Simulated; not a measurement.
The numbers below are computed, except where a source is named.
All-electron atom: Fr LXXIV in [Ne] 3s2 3p2 (the NIST ground configuration).

Code: a radial shooting solver on a logarithmic mesh with Libxc functionals. Model: Dirac Kohn-Sham, PBE, spin-unpolarised, spherical densities, finite nucleus; open shells fill j = l - 1/2 first; Fermi nuclear charge, rms radius 5.6951 fm.

Energy parts (eV):
part                       energy
total                  -475390.58
kinetic                 595119.32
electron-nucleus      -1103082.42
Hartree                  37923.45
exchange-correlation     -5350.93

Orbitals (lengths in bohr, moments of r in powers of bohr; r(max) is where P^2 peaks):
| orbital | occ. | eigenvalue (eV) | r(max) | <r^4> |
|---|---|---|---|---|
| 1s1/2 | 2 | -107800.8 | 0.008953 | 2.621e-07 |
| 2s1/2 | 2 | -24887.09 | 0.05248 | 0.00003464 |
| 2p1/2 | 2 | -24292.05 | 0.03791 | 0.00001994 |
| 2p3/2 | 4 | -21312.61 | 0.04607 | 0.00003401 |
| 3s1/2 | 2 | -10063.55 | 0.1418 | 0.0009481 |
| 3p1/2 | 2 | -9846.272 | 0.1308 | 0.0007767 |
| 3p3/2 | 0 | -9038.774 | 0.1451 | 0.001097 |

The highest occupied level is 3p1/2 at -9846.3 eV. For comparison, the ionisation energy in NIST's Atomic Spectra Database is 9890 eV (theoretical). In exact Kohn-Sham theory the highest level is minus the ionisation energy, but local and semilocal functionals leave it too shallow, through self-interaction and a potential that decays too fast; potentials with the right tail come closer. The electron density at the nucleus is 4.081e+06 e/bohr^3. The density falls to 0.001 e/bohr^3 at r = 0.45 bohr. Summed over all electrons, <r^2> = 0.1279 bohr^2, which gives a Langevin (diamagnetic) susceptibility term of -0.101 x 10^-6 cm^3/mol.

Beside tabulated values, note that spin-unpolarised runs miss the spin-polarisation part of the exchange energy of open shells.

Run time: the calculation behind this took 0.05 s (wall time) on one thread (processor not recorded).
